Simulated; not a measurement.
Molecular dynamics of C2H8N2Si

The input (input.yaml):

```yaml
crystal:
  periodic: [false, false, false]
  atoms:
    - { symbol: C, position_ang: [-2.478132, 0.684971, -0.373709] }
    - { symbol: Si, position_ang: [-0.822635, -0.027831, -0.768565] }
    - { symbol: "N", position_ang: [0.180793, -0.944049, 0.176393] }
    - { symbol: C, position_ang: [0.316801, 0.499413, 0.71469] }
    - { symbol: "N", position_ang: [1.838256, 0.869979, 0.872174] }
    - { symbol: H, position_ang: [-2.190902, 1.617437, 0.228441] }
    - { symbol: H, position_ang: [-3.176221, 0.798684, -1.235635] }
    - { symbol: H, position_ang: [-3.062664, -0.09299, 0.137245] }
    - { symbol: H, position_ang: [-0.644183, -0.358303, -2.172246] }
    - { symbol: H, position_ang: [-0.269344, -1.461658, 0.960774] }
    - { symbol: H, position_ang: [-0.422886, 0.775084, 1.653634] }
    - { symbol: H, position_ang: [2.480186, 0.153968, 1.433664] }
    - { symbol: H, position_ang: [1.862391, 1.866713, 1.239083] }
magnetization:
  spin_polarized: true
basis:
  gaussian: { orbitals: STO-3G }
hamiltonian:
  xc: pbe
  dispersion: d4
md:
  timestep: 0.5
  n_steps: 250
  ensemble: nvt_nose_hoover
  temperature: 1500.0
  initial_velocities: maxwell_boltzmann
  seed: 662780
```

Command:

```bash
$ dft run input.yaml --threads 1 --pin off --max-ram 2048MiB --backend cpu --events-out ev --progress --plain --runs-dir out
```

It goes on from the last frame of an earlier run, with new velocities.

Output, in part (step lines, the closing report, with atoms numbered from 0):

```
md step     0: t =     0.00 fs  T =  1500.0 K  F+E_penalty+E_count = -12891.56842240 eV  E_kin = 2.132790 eV  conserved = -12889.43563242 eV  (28 SCF iters)
[... lines left out ...]
Total energy: -12891.39466827 eV, -473.7500159578 hartree
Atom 0 at    -2.811017     0.276740    -0.843676 Å, force     3.837212     2.359751     2.308401 eV/Å
Atom 1 at    -0.781215     0.227224    -0.527020 Å, force    -1.215322     0.755779    -3.539720 eV/Å
Atom 2 at     0.018401    -0.931398     0.612062 Å, force    -2.805045    -2.077648     1.266717 eV/Å
Atom 3 at     0.594504     0.478794     0.768666 Å, force    -2.919343     4.543749     1.318215 eV/Å
Atom 4 at     1.992880     0.755748     0.537080 Å, force    -0.110869     0.414561     1.101733 eV/Å
Atom 5 at    -3.231606    -0.204421     0.022153 Å, force    -1.208181    -0.788869     0.179658 eV/Å
Atom 6 at    -3.069776     1.336583    -0.839453 Å, force    -0.233269     0.703076     0.776153 eV/Å
Atom 7 at    -3.108684     0.039849    -1.830377 Å, force    -0.211840    -1.910635    -1.544355 eV/Å
Atom 8 at    -0.362862     0.162657    -1.911797 Å, force     0.708816    -0.127336    -0.130366 eV/Å
Atom 9 at    -0.976266    -0.682491     1.167234 Å, force     1.956529    -1.500733     0.587037 eV/Å
Atom 10 at     0.079082     1.155274     1.653964 Å, force     1.982671    -1.940941    -1.449604 eV/Å
Atom 11 at     2.301417     0.688070    -0.476330 Å, force     0.207482    -0.809918     0.702730 eV/Å
Atom 12 at     2.556477     0.218632     1.288836 Å, force     0.011159     0.379163    -1.576599 eV/Å
Dipole moment:    -0.172233     0.170672    -0.039066 e Å
```

The steps, from the saved trajectory:

```
time (fs)  T (K)  potential energy less start (eV)  conserved less start (meV/atom)
      0.0   1500                             0.000                             0.00
      4.0   1450                             0.074                             0.30
      8.0   1272                             0.330                             0.43
     12.0   1480                             0.029                             0.02
     16.0   1131                             0.529                             0.25
     20.0   1308                             0.280                             0.32
     24.0   1703                            -0.281                             0.07
     28.0   1699                            -0.273                             0.07
     32.0   1996                            -0.691                             0.13
     36.0   1707                            -0.278                             0.34
     40.0   1410                             0.142                             0.29
     44.0   1490                             0.025                             0.11
     48.0   1562                            -0.076                             0.31
     52.0   1568                            -0.081                             0.60
     56.0   1608                            -0.148                             0.07
     60.0   1183                             0.451                            -0.17
     64.0   1670                            -0.239                             0.00
     68.0   2003                            -0.709                             0.35
     72.0   1415                             0.125                             0.51
     76.0   1140                             0.510                             0.35
     80.0   1230                             0.378                             0.18
     84.0   1466                             0.043                             0.32
     88.0   1758                            -0.379                            -0.12
     92.0   1280                             0.304                             0.26
     96.0   1371                             0.174                             0.31
    100.0   1659                            -0.236                             0.27
    104.0   1041                             0.644                             0.45
    108.0   1258                             0.329                             0.04
    112.0   1639                            -0.213                            -0.11
    116.0   1540                            -0.064                             0.36
    120.0   1486                             0.009                            -0.02
    124.0   1473                             0.030                             0.06
```

All steps were run. The conserved energy stayed within 0.8 meV per atom of its start (net change 0.32 meV per atom), so the integration is sound. A run of 0.12 ps of so small a system gives no equilibrium averages. Limits of this set-up: minimal basis.

The same pairs are bonded in the first frame and the last. Pairs count as bonded within 1.25 times the sum of covalent radii (0.12 Å more for H–H).

Last frame:

```xyz
13
Properties=species:S:1:pos:R:3
C -2.811 0.277 -0.844
Si -0.781 0.227 -0.527
N 0.018 -0.931 0.612
C 0.595 0.479 0.769
N 1.993 0.756 0.537
H -3.232 -0.204 0.022
H -3.070 1.337 -0.840
H -3.109 0.040 -1.830
H -0.363 0.163 -1.912
H -0.976 -0.682 1.167
H 0.079 1.155 1.654
H 2.301 0.688 -0.476
H 2.557 0.219 1.289
```

The run took 7 min on 1 thread of AMD EPYC 9R45 96-Core Processor (Zen 5), with other jobs on the host, peak memory 0.14 GiB.
